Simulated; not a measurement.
Au II, configuration [Xe] 4f14 5d10.

Calculated with a radial shooting solver on a logarithmic mesh with Libxc functionals: scalar-relativistic Kohn-Sham, r2SCAN, spin-unpolarised, spherical densities, finite nucleus; meta-GGA in the generalised Kohn-Sham scheme; Fermi nuclear charge, rms radius 5.4371 fm.

Energy parts (eV):
part                       energy
total                  -517273.54
kinetic                 578477.62
electron-nucleus      -1286259.43
Hartree                 200377.63
exchange-correlation     -9869.36

Orbitals (lengths in bohr, moments of r in powers of bohr; <r^-3> diverges for s and p1/2):
[
 {"orbital": "1s", "occ.": "2", "eigenvalue (eV)": "-80851.81", "<r^-3>": "-"},
 {"orbital": "2s", "occ.": "2", "eigenvalue (eV)": "-14300.87", "<r^-3>": "-"},
 {"orbital": "2p", "occ.": "6", "eigenvalue (eV)": "-12363.86", "<r^-3>": "25490"},
 {"orbital": "3s", "occ.": "2", "eigenvalue (eV)": "-3392.745", "<r^-3>": "-"},
 {"orbital": "3p", "occ.": "6", "eigenvalue (eV)": "-2828.382", "<r^-3>": "5846"},
 {"orbital": "3d", "occ.": "10", "eigenvalue (eV)": "-2223.740", "<r^-3>": "723.6"},
 {"orbital": "4s", "occ.": "2", "eigenvalue (eV)": "-749.3607", "<r^-3>": "-"},
 {"orbital": "4p", "occ.": "6", "eigenvalue (eV)": "-563.5015", "<r^-3>": "1402"},
 {"orbital": "4d", "occ.": "10", "eigenvalue (eV)": "-339.0319", "<r^-3>": "152.1"},
 {"orbital": "5s", "occ.": "2", "eigenvalue (eV)": "-118.9247", "<r^-3>": "-"},
 {"orbital": "4f", "occ.": "14", "eigenvalue (eV)": "-90.3343", "<r^-3>": "29.32"},
 {"orbital": "5p", "occ.": "6", "eigenvalue (eV)": "-69.8909", "<r^-3>": "232.2"},
 {"orbital": "5d", "occ.": "10", "eigenvalue (eV)": "-15.4646", "<r^-3>": "13.48"}
]

The highest occupied level is 5d at -15.465 eV. The density falls to 0.001 e/bohr^3 at r = 3.75 bohr. Summed over all electrons, <r^2> = 47.88 bohr^2, which gives a Langevin (diamagnetic) susceptibility term of -37.9 x 10^-6 cm^3/mol.

Timing: the calculation behind this took 0.14 s (wall time) on one thread (processor not recorded).
